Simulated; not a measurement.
Program: an electronic-structure code.

input.yaml

```yaml
crystal:
  periodic: [false, false, false]
  atoms:
    - { symbol: Cl, position_ang: [0.913788, -2.740435, -1.591794] }
    - { symbol: C, position_ang: [0.365462, -1.219603, -0.718885] }
    - { symbol: C, position_ang: [1.252705, -0.523051, 0.031455] }
    - { symbol: Si, position_ang: [0.508936, 0.999433, 0.845445] }
    - { symbol: "N", position_ang: [-1.148186, 0.884006, 0.254589] }
    - { symbol: Al, position_ang: [-1.418003, -0.49654, -0.77317] }
    - { symbol: H, position_ang: [2.310947, -0.812372, 0.158339] }
    - { symbol: H, position_ang: [0.607673, 0.935587, 2.304475] }
    - { symbol: H, position_ang: [1.188141, 2.224448, 0.420337] }
    - { symbol: H, position_ang: [-1.82967, 1.61735, 0.548051] }
    - { symbol: H, position_ang: [-2.686392, -0.925823, -1.458042] }
basis:
  gaussian: { orbitals: STO-3G }
hamiltonian:
  xc: pbe
  dispersion: d4
md:
  timestep: 0.5
  n_steps: 25
  ensemble: nve
  temperature: 400.0
  initial_velocities: maxwell_boltzmann
  seed: 991991
  dt: 0.5
scf:
  lower_state_search: "off"
```

Run as:

```bash
$ dft run input.yaml --threads 1 --pin off --max-ram 2048MiB --backend cpu --events-out ev --progress --plain --runs-dir out
```

What does the program answer?

The input was rejected before any iteration.

```
Error: YAML parse error: error: line 27 column 3: unknown field `dt`, expected one of timestep, n_steps, ensemble, temperature, temperature_schedule, friction, pressure, stress_2d, fix_cell, beads, quantum_up_to, nose_hoover, initial_velocities, initial_site_velocities, seed, constraints, density_extrapolation, masses
  --> <input>:27:3
   |
25 |   initial_velocities: maxwell_boltzmann
26 |   seed: 991991
27 |   dt: 0.5
   |   ^ unknown field `dt`, expected one of timestep, n_steps, ensemble, temperature, temperature_schedule, friction, pressure, stress_2d, fix_cell, beads, quantum_up_to, nose_hoover, initial_velocities, initial_site_velocities, seed, constraints, density_extrapolation, masses
28 | scf:
29 |   lower_state_search: "off"
```

Cost: the PBE-D4/STO-3G dynamics run behind this (11 atoms in its input) lasted 0.02 s of wall time on one thread of Arm Neoverse V2. The host was shared with other jobs. The program was a development build.
